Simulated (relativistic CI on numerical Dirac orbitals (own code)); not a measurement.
## Line list: Forbidden lines, Fm⁵³⁺

Computed by Dirac-Coulomb-Breit CI, KLI orbitals optimised for each configuration, a model potential for QED, unscaled Slater integrals (own radial code, finite nucleus).

Configurations in the expansion (outside the closed core [Ar] 3d10): 4s2 4p6 4d10 4f, 4s2 4p6 4d9 4f2, 4s2 4p5 4d10 4f2, 4s2 4p6 4d10 5s, 4s2 4p4 4d10 4f3, 4s2 4p6 4d10 5p, 4s 4p6 4d10 4f2, 4s2 4p6 4d9 4f 5s, 4s2 4p6 4d10 5d, 4s2 4p6 4d8 4f2 5s, 4s2 4p6 4d9 5s2, 4s2 4p6 4d9 4f 5p, 4s2 4p6 4d10 5f, 4p6 4d10 4f3, 4s2 4p6 4d9 5s 5p, 4s2 4p6 4d10 5g. Levels of other configurations are missing.

| λ vac (Å) | Lower | Upper | Type | A (s⁻¹) | E lower (Ry) | E upper (Ry) |
| --- | --- | --- | --- | --- | --- | --- |
| 33.075 | 4s2 4p6 4d10 4f 2F°_5/2 [1] | 4s2 4p6 4d9 4f2 2P_1/2 [41] | M2 | 5.47e+04 | 0.0000 | 27.5517 |
| 34.361 | 4s2 4p6 4d10 4f 2F°_5/2 [1] | 4s2 4p6 4d9 4f2 4D_1/2 [30] | M2 | 3.46e+05 | 0.0000 | 26.5207 |
| 34.675 | 4s2 4p6 4d10 4f 2F°_5/2 [1] | 4s2 4p6 4d9 4f2 2H_9/2 [22] | M2 | 2.83e+05 | 0.0000 | 26.2799 |
| 34.713 | 4s2 4p6 4d10 4f 2F°_7/2 [2] | 4s2 4p6 4d9 4f2 2H_11/2 [48] | M2 | 1.15e+05 | 1.8290 | 28.0806 |
| 35.641 | 4s2 4p6 4d10 4f 2F°_7/2 [2] | 4s2 4p6 4d9 4f2 2H_11/2 [39] | M2 | 1.81e+04 | 1.8290 | 27.3966 |
| 299.28 | 4s2 4p6 4d9 4f2 2K_13/2 [6] | 4s2 4p6 4d9 4f2 2I_13/2 [38] | M1 | 8.69e+03 | 24.2783 | 27.3232 |
| 308.22 | 4s2 4p6 4d9 4f2 4H_9/2 [7] | 4s2 4p6 4d9 4f2 2H_11/2 [39] | M1 | 1.33e+04 | 24.4401 | 27.3966 |
| 364.30 | 4s2 4p6 4d9 4f2 4P_1/2 [12] | 4s2 4p6 4d9 4f2 2P_1/2 [41] | M1 | 1.07e+05 | 25.0503 | 27.5517 |
| 386.44 | 4s2 4p6 4d9 4f2 4H_9/2 [7] | 4s2 4p6 4d9 4f2 4H_11/2 [32] | M1 | 2.09e+04 | 24.4401 | 26.7982 |
| 402.61 | 4s2 4p6 4d9 4f2 4F_9/2 [15] | 4s2 4p6 4d9 4f2 2H_11/2 [48] | M1 | 4.06e+04 | 25.8172 | 28.0806 |
| 412.89 | 4s2 4p6 4d9 4f2 4I_11/2 [9] | 4s2 4p6 4d9 4f2 4H_11/2 [32] | M1 | 8.73e+03 | 24.5912 | 26.7982 |
| 417.24 | 4s2 4p6 4d9 4f2 4K_15/2 [16] | 4s2 4p6 4d9 4f2 4H_13/2 [47] | M1 | 1.68e+04 | 25.8367 | 28.0208 |
| 427.36 | 4s2 4p6 4d9 4f2 2K_13/2 [6] | 4s2 4p6 4d9 4f2 2H_11/2 [26] | M1 | 1.98e+04 | 24.2783 | 26.4106 |
| 436.19 | 4s2 4p6 4d9 4f2 2K_13/2 [6] | 4s2 4p6 4d9 4f2 4I_13/2 [25] | M1 | 4.80e+04 | 24.2783 | 26.3675 |
| 442.77 | 4s2 4p6 4d9 4f2 4H_11/2 [19] | 4s2 4p6 4d9 4f2 2H_11/2 [48] | M1 | 5.12e+04 | 26.0225 | 28.0806 |
| 456.02 | 4s2 4p6 4d9 4f2 4H_11/2 [19] | 4s2 4p6 4d9 4f2 4H_13/2 [47] | M1 | 5.27e+04 | 26.0225 | 28.0208 |
| 462.45 | 4s2 4p6 4d9 4f2 4H_9/2 [7] | 4s2 4p6 4d9 4f2 2H_11/2 [26] | M1 | 1.67e+04 | 24.4401 | 26.4106 |
| 482.76 | 4s2 4p6 4d9 4f2 4H_13/2 [21] | 4s2 4p6 4d9 4f2 4H_13/2 [47] | M1 | 6.16e+04 | 26.1331 | 28.0208 |
| 491.30 | 4s2 4p6 4d9 4f2 2K_13/2 [6] | 4s2 4p6 4d9 4f2 4H_13/2 [21] | M1 | 1.35e+04 | 24.2783 | 26.1331 |
| 495.04 | 4s2 4p6 4d9 4f2 4K_15/2 [16] | 4s2 4p6 4d9 4f2 4K_17/2 [45] | M1 | 1.26e+05 | 25.8367 | 27.6775 |
| 498.24 | 4s2 4p6 4d10 4f 2F°_5/2 [1] | 4s2 4p6 4d10 4f 2F°_7/2 [2] | M1 | 9.27e+04 | 0.0000 | 1.8290 |
| 500.85 | 4s2 4p6 4d9 4f2 4I_11/2 [9] | 4s2 4p6 4d9 4f2 2H_11/2 [26] | M1 | 5.98e+04 | 24.5912 | 26.4106 |
| 506.08 | 4s2 4p6 4d9 4f2 2H_9/2 [22] | 4s2 4p6 4d9 4f2 2H_11/2 [48] | M1 | 5.69e+04 | 26.2799 | 28.0806 |
| 513.02 | 4s2 4p6 4d9 4f2 4I_11/2 [9] | 4s2 4p6 4d9 4f2 4I_13/2 [25] | M1 | 9.09e+04 | 24.5912 | 26.3675 |
| 550.63 | 4s2 4p6 4d9 4f2 2H_9/2 [13] | 4s2 4p6 4d9 4f2 4H_11/2 [32] | M1 | 9.62e+04 | 25.1433 | 26.7982 |
| 565.96 | 4s2 4p6 4d9 4f2 2H_11/2 [26] | 4s2 4p6 4d9 4f2 4H_13/2 [47] | M1 | 1.90e+04 | 26.4106 | 28.0208 |
| 575.89 | 4s2 4p6 4d9 4f2 4H_9/2 [7] | 4s2 4p6 4d9 4f2 4H_11/2 [19] | M1 | 7.70e+04 | 24.4401 | 26.0225 |
| 584.76 | 4s2 4p6 4d9 4f2 2K_13/2 [6] | 4s2 4p6 4d9 4f2 4K_15/2 [16] | M1 | 1.10e+05 | 24.2783 | 25.8367 |
| 590.98 | 4s2 4p6 4d9 4f2 4I_11/2 [9] | 4s2 4p6 4d9 4f2 4H_13/2 [21] | M1 | 3.66e+04 | 24.5912 | 26.1331 |
| 664.61 | 4s2 4p6 4d9 4f2 2L_17/2 [23] | 4s2 4p6 4d9 4f2 4K_17/2 [45] | M1 | 2.27e+04 | 26.3064 | 27.6775 |

Terms are leading LS components. Brackets give the number of a level in order of energy, since labels repeat. The list gives strong lines, with weight on those to low levels, among the lowest 200 of 1911 levels, so that lines to higher ones, which can be the strongest, are missing. Levels whose partners in the same complex of configurations lie outside the list can be far off, and so can their lines. Rates are taken at the computed energies, electric ones in the length gauge.

At this charge energies of transitions that change n are usually good to better than 1 %, and those within a shell (Δn = 0) to a few per cent.

LS names give the leading component of a level, which can be under half, so a name can repeat, a term be missing and a line seem to break the LS rules.

Timing: the calculation behind this took 2.6 s of wall time on one thread (processor not recorded).
